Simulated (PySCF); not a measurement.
H$_{6}$BP, charge +1, doublet, at a GFN2-xTB geometry (a state made from the parent by changing its charge; the spin is typed, not shown lowest); CASSCF(7,5)/6-31G in PySCF.

Here is a job for PySCF.
```python
from pyscf import gto, scf, mcscf
import numpy

mol = gto.Mole()
mol.atom = '''
    B     0.450874    1.031653    0.710413
    H     1.562370    1.133354    1.146989
    H     0.517228    1.954894   -0.045337
    H    -0.105252    0.979093    1.766774
    P    -0.199306   -0.436532   -0.303531
    H     0.451106   -0.674795   -1.495715
    H    -1.513200   -0.343357   -0.704694
    H    -0.177037   -1.659474    0.332883
'''
mol.basis = '6-31g'
mol.charge = 1
mol.spin = 1
mol.verbose = 4
mol.build()

mf = scf.ROHF(mol)
mf.kernel()
mc = mcscf.CASSCF(mf, 5, 7)
mc.fix_spin_(ss=0.75)
mc.kernel()
occ = numpy.linalg.eigvalsh(mc.fcisolver.make_rdm1(mc.ci, mc.ncas, mc.nelecas))[::-1]
ss = mc.fcisolver.spin_square(mc.ci, mc.ncas, mc.nelecas)[0]
print('natural occupations', occ.round(4), ' <S^2>', round(ss, 4))
```

What the program printed (banner, timings and long lists left out):

```
PySCF version 2.14.0

[INPUT] verbose = 4
[INPUT] num. atoms = 8
[INPUT] num. electrons = 25
[INPUT] charge = 1
[INPUT] spin (= nelec alpha-beta = 2S) = 1
[INPUT] symmetry False subgroup None
[INPUT] Mole.unit = angstrom
[INPUT] Symbol           X                Y                Z      unit          X                Y                Z       unit  Magmom
[...]
nuclear repulsion = 59.8533248173764
number of shells = 24
number of NR pGTOs = 92
number of NR cGTOs = 34
basis = 6-31g
ecp = {}

******** <class 'pyscf.scf.rohf.ROHF'> ********
method = ROHF
initial guess = minao
damping factor = 0
level_shift factor = 0
DIIS = <class 'pyscf.scf.diis.CDIIS'>
diis_start_cycle = 1
diis_space = 8
diis_damp = 0
SCF conv_tol = 1e-09
SCF conv_tol_grad = None
SCF max_cycles = 50
direct_scf = True
direct_scf_tol = 1e-13
num. doubly occ = 12  num. singly occ = 1
Set gradient conv threshold to 3.16228e-05
init E= -368.853093818762
[...]
cycle= 1 E= -368.374288801871  delta_E= 0.479  |g|= 0.312  |ddm|= 1.46
[...]
cycle= 2 E= -368.425722400831  delta_E= -0.0514  |g|= 0.0837  |ddm|= 0.425
[...]
cycle= 3 E= -368.429073314362  delta_E= -0.00335  |g|= 0.0191  |ddm|= 0.0989
[...]
cycle= 4 E= -368.429666264861  delta_E= -0.000593  |g|= 0.00754  |ddm|= 0.0459
[...]
cycle= 5 E= -368.429863204688  delta_E= -0.000197  |g|= 0.00472  |ddm|= 0.0227
[...]
cycle= 6 E= -368.429993739794  delta_E= -0.000131  |g|= 0.00149  |ddm|= 0.0281
[...]
cycle= 7 E= -368.430004497636  delta_E= -1.08e-05  |g|= 0.000286  |ddm|= 0.00978
[...]
cycle= 8 E= -368.430004646641  delta_E= -1.49e-07  |g|= 6.49e-05  |ddm|= 0.00133
[...]
cycle= 9 E= -368.430004656608  delta_E= -9.97e-09  |g|= 1.53e-05  |ddm|= 0.000391
[...]
cycle= 10 E= -368.430004657128  delta_E= -5.2e-10  |g|= 2.58e-06  |ddm|= 7.13e-05
[...]
Extra cycle  E= -368.430004657134  delta_E= -6.42e-12  |g|= 9.44e-07  |ddm|= 5.28e-06
converged SCF energy = -368.430004657134

******** <class 'pyscf.mcscf.mc1step.CASSCF'> ********
CAS (4e+3e, 5o), ncore = 9, nvir = 20
max_cycle_macro = 50
max_cycle_micro = 4
conv_tol = 1e-07
conv_tol_grad = None
orbital rotation max_stepsize = 0.02
orbital rotation threshold for CI restart = 0.01
augmented hessian ah_max_cycle = 30
augmented hessian ah_conv_tol = 1e-12
augmented hessian ah_linear dependence = 1e-14
augmented hessian ah_level shift = 1e-08
augmented hessian ah_start_tol = 2.5
augmented hessian ah_start_cycle = 3
augmented hessian ah_grad_trust_region = 3
kf_trust_region = 3
kf_interval = 4
ci_response_space = 4
ci_grad_trust_region = 3
with_dep4 0
natorb = False
canonicalization = True
sorting_mo_energy = False
ao2mo_level = 2
internal_rotation = False
******** <class 'pyscf.fci.addons.SpinPenaltyFCISolver'> ********
max. cycles = 50
conv_tol = 1e-08
davidson only = True
linear dependence = 1e-12
level shift = 0.001
max iter space = 12
nroots = 1
pspace_size = 400
spin = None
CASCI E = -368.434244828840  S^2 = 0.7500000
Set conv_tol_grad to 0.000316228
macro iter   1 ( 21 JK    4 micro), CASSCF E = -368.443618549317  dE = -9.37372048e-03  S^2 = 0.7500000
               |grad[o]|=0.00953  |grad[c]|=0.023  |ddm|=0.033  |maxRot[o]|=0.279
macro iter   2 ( 21 JK    4 micro), CASSCF E = -368.446048092820  dE = -2.42954350e-03  S^2 = 0.7500000
               |grad[o]|=0.0117  |grad[c]|=0.00583  |ddm|=0.00603  |maxRot[o]|=0.218
macro iter   3 ( 17 JK    4 micro), CASSCF E = -368.446323347173  dE = -2.75254353e-04  S^2 = 0.7500000
               |grad[o]|=0.0045  |grad[c]|=0.00878  |ddm|=0.0031  |maxRot[o]|=0.114
macro iter   4 (  7 JK    2 micro), CASSCF E = -368.446380419753  dE = -5.70725800e-05  S^2 = 0.7500000
               |grad[o]|=0.00304  |grad[c]|=0.00357  |ddm|=0.000887  |maxRot[o]|=0.0581
macro iter   5 ( 17 JK    4 micro), CASSCF E = -368.446401509429  dE = -2.10896764e-05  S^2 = 0.7500000
               |grad[o]|=0.00223  |grad[c]|=0.0107  |ddm|=0.00236  |maxRot[o]|=0.118
macro iter   6 (  7 JK    2 micro), CASSCF E = -368.446438177287  dE = -3.66678584e-05  S^2 = 0.7500000
[...]
macro iter  32 (  7 JK    2 micro), CASSCF E = -368.446544289392  dE = -6.71021934e-06  S^2 = 0.7500000
               |grad[o]|=0.000413  |grad[c]|=0.0108  |ddm|=0.00014  |maxRot[o]|=0.0693
macro iter  33 (  7 JK    2 micro), CASSCF E = -368.446550717022  dE = -6.42763052e-06  S^2 = 0.7500000
               |grad[o]|=0.000361  |grad[c]|=0.0131  |ddm|=0.000177  |maxRot[o]|=0.0696
macro iter  34 (  7 JK    2 micro), CASSCF E = -368.446556037596  dE = -5.32057413e-06  S^2 = 0.7500000
               |grad[o]|=0.000308  |grad[c]|=0.0133  |ddm|=0.00016  |maxRot[o]|=0.0697
macro iter  35 (  7 JK    2 micro), CASSCF E = -368.446559309421  dE = -3.27182431e-06  S^2 = 0.7500000
               |grad[o]|=0.000257  |grad[c]|=0.00678  |ddm|=5.7e-05  |maxRot[o]|=0.0698
macro iter  36 (  7 JK    2 micro), CASSCF E = -368.446561752658  dE = -2.44323758e-06  S^2 = 0.7500000
               |grad[o]|=0.000225  |grad[c]|=0.00341  |ddm|=0.000128  |maxRot[o]|=0.0699
macro iter  37 (  7 JK    2 micro), CASSCF E = -368.446564009486  dE = -2.25682743e-06  S^2 = 0.7500000
               |grad[o]|=0.0002  |grad[c]|=0.00106  |ddm|=0.000253  |maxRot[o]|=0.0699
macro iter  38 (  7 JK    2 micro), CASSCF E = -368.446566398460  dE = -2.38897383e-06  S^2 = 0.7500000
               |grad[o]|=0.000181  |grad[c]|=0.001  |ddm|=0.000403  |maxRot[o]|=0.0699
macro iter  39 (  7 JK    2 micro), CASSCF E = -368.446569177025  dE = -2.77856498e-06  S^2 = 0.7500000
               |grad[o]|=0.000164  |grad[c]|=0.00242  |ddm|=0.000571  |maxRot[o]|=0.0699
macro iter  40 (  7 JK    2 micro), CASSCF E = -368.446572603483  dE = -3.42645819e-06  S^2 = 0.7500000
               |grad[o]|=0.000149  |grad[c]|=0.0034  |ddm|=0.000769  |maxRot[o]|=0.0699
macro iter  41 (  7 JK    2 micro), CASSCF E = -368.446576942694  dE = -4.33921167e-06  S^2 = 0.7500000
               |grad[o]|=0.000136  |grad[c]|=0.00375  |ddm|=0.000992  |maxRot[o]|=0.0699
macro iter  42 (  7 JK    2 micro), CASSCF E = -368.446582493430  dE = -5.55073507e-06  S^2 = 0.7500000
               |grad[o]|=0.000125  |grad[c]|=0.00346  |ddm|=0.00124  |maxRot[o]|=0.0699
macro iter  43 (  7 JK    2 micro), CASSCF E = -368.446589564157  dE = -7.07072707e-06  S^2 = 0.7500000
               |grad[o]|=0.00012  |grad[c]|=0.00256  |ddm|=0.0015  |maxRot[o]|=0.0699
macro iter  44 (  7 JK    2 micro), CASSCF E = -368.446598384113  dE = -8.81995629e-06  S^2 = 0.7500000
               |grad[o]|=0.000129  |grad[c]|=0.00119  |ddm|=0.00175  |maxRot[o]|=0.0699
macro iter  45 (  7 JK    2 micro), CASSCF E = -368.446608990547  dE = -1.06064342e-05  S^2 = 0.7500000
               |grad[o]|=0.000156  |grad[c]|=0.000895  |ddm|=0.00194  |maxRot[o]|=0.0699
macro iter  46 (  7 JK    2 micro), CASSCF E = -368.446620902566  dE = -1.19120186e-05  S^2 = 0.7500000
               |grad[o]|=0.000208  |grad[c]|=0.00249  |ddm|=0.002  |maxRot[o]|=0.0699
macro iter  47 (  7 JK    2 micro), CASSCF E = -368.446632795163  dE = -1.18925975e-05  S^2 = 0.7500000
               |grad[o]|=0.000277  |grad[c]|=0.00386  |ddm|=0.00183  |maxRot[o]|=0.0699
macro iter  48 (  7 JK    2 micro), CASSCF E = -368.446642575215  dE = -9.78005176e-06  S^2 = 0.7500000
               |grad[o]|=0.000335  |grad[c]|=0.00452  |ddm|=0.00137  |maxRot[o]|=0.0699
macro iter  49 (  7 JK    2 micro), CASSCF E = -368.446648772715  dE = -6.19750023e-06  S^2 = 0.7500000
               |grad[o]|=0.000325  |grad[c]|=0.00422  |ddm|=0.000711  |maxRot[o]|=0.0699
macro iter  50 (  7 JK    2 micro), CASSCF E = -368.446653241066  dE = -4.46835134e-06  S^2 = 0.7500000
               |grad[o]|=0.000209  |grad[c]|=0.00355  |ddm|=0.000404  |maxRot[o]|=0.0664
1-step CASSCF not converged,  50 macro (579 JK 135 micro) steps
CASSCF canonicalization
Density matrix diagonal elements [1.97937933 1.99736372 1.99986058 1.00032921 0.02306717]
CASSCF energy = -368.446653241066
CASCI E = -368.446653241066  E(CI) = -12.9118049106233  S^2 = 0.7500000
natural occupations [1.9999 1.9995 1.9772 1.0003 0.0231]  <S^2> 0.75
```

Convergence was not reached.
